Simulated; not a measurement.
All-electron atom: Ra II in [Rn] 7s1.

All-electron calculation, Dirac Kohn-Sham, exchange-only LDA, spin-unpolarised, spherical densities, point nucleus. Program: a radial shooting solver on a logarithmic mesh with Libxc functionals.

Energy parts (eV):
total: -681044.81
kinetic: 816965.60
electron-nucleus: -1743164.25
Hartree: 256561.95
exchange: -11408.11

Orbitals (lengths in bohr, moments of r in powers of bohr; r(max) is where P^2 peaks):
| orbital | occ. | eigenvalue (eV) | <r> | <r^2> | r(max) | small-component weight |
|---|---|---|---|---|---|---|
| 1s1/2 | 2 | -103947.3 | 0.01456 | 0.0002961 | 0.008776 | 1.15e-01 |
| 2s1/2 | 2 | -19086.98 | 0.06045 | 0.004397 | 0.05189 | 2.69e-02 |
| 2p1/2 | 2 | -18379.48 | 0.04922 | 0.003057 | 0.03743 | 2.70e-02 |
| 2p3/2 | 4 | -15306.09 | 0.05891 | 0.004229 | 0.04587 | 2.32e-02 |
| 3s1/2 | 2 | -4735.800 | 0.1573 | 0.02845 | 0.1462 | 9.15e-03 |
| 3p1/2 | 2 | -4414.751 | 0.1481 | 0.02567 | 0.1357 | 9.10e-03 |
| 3p3/2 | 4 | -3715.271 | 0.1656 | 0.03188 | 0.1526 | 7.99e-03 |
| 3d3/2 | 4 | -3198.095 | 0.1432 | 0.02406 | 0.1177 | 7.88e-03 |
| 3d5/2 | 6 | -3053.011 | 0.1484 | 0.02572 | 0.1222 | 7.60e-03 |
| 4s1/2 | 2 | -1163.527 | 0.3438 | 0.1336 | 0.3265 | 3.26e-03 |
| 4p1/2 | 2 | -1021.135 | 0.3431 | 0.1341 | 0.3229 | 3.16e-03 |
| 4p3/2 | 4 | -842.8173 | 0.3789 | 0.1632 | 0.3564 | 2.72e-03 |
| 4d3/2 | 4 | -613.4937 | 0.3781 | 0.1649 | 0.3451 | 2.52e-03 |
| 4d5/2 | 6 | -580.3858 | 0.3891 | 0.1744 | 0.3549 | 2.41e-03 |
| 4f5/2 | 6 | -279.8766 | 0.3852 | 0.1750 | 0.3055 | 2.07e-03 |
| 4f7/2 | 8 | -271.6462 | 0.3908 | 0.1801 | 0.3099 | 2.02e-03 |
| 5s1/2 | 2 | -245.4528 | 0.7319 | 0.5994 | 0.6892 | 9.89e-04 |
| 5p1/2 | 2 | -192.4142 | 0.7677 | 0.6626 | 0.7135 | 8.98e-04 |
| 5p3/2 | 4 | -153.0432 | 0.8499 | 0.8118 | 0.7869 | 7.55e-04 |
| 5d3/2 | 4 | -76.2935 | 0.9803 | 1.095 | 0.8686 | 5.67e-04 |
| 5d5/2 | 6 | -70.7256 | 1.012 | 1.167 | 0.8943 | 5.36e-04 |
| 6s1/2 | 2 | -39.2666 | 1.676 | 3.145 | 1.518 | 2.18e-04 |
| 6p1/2 | 2 | -25.2380 | 1.914 | 4.132 | 1.686 | 1.66e-04 |
| 6p3/2 | 4 | -19.5443 | 2.174 | 5.336 | 1.898 | 1.29e-04 |
| 7s1/2 | 1 | -7.0922 | 4.362 | 21.30 | 3.865 | 3.24e-05 |

The highest occupied level is 7s1/2 at -7.092 eV. Summed over all electrons, <r^2> = 80.26 bohr^2, which gives a Langevin (diamagnetic) susceptibility term of -63.6 x 10^-6 cm^3/mol.

Cost: the run behind this took 0.2 s of wall time on one thread (processor not recorded).
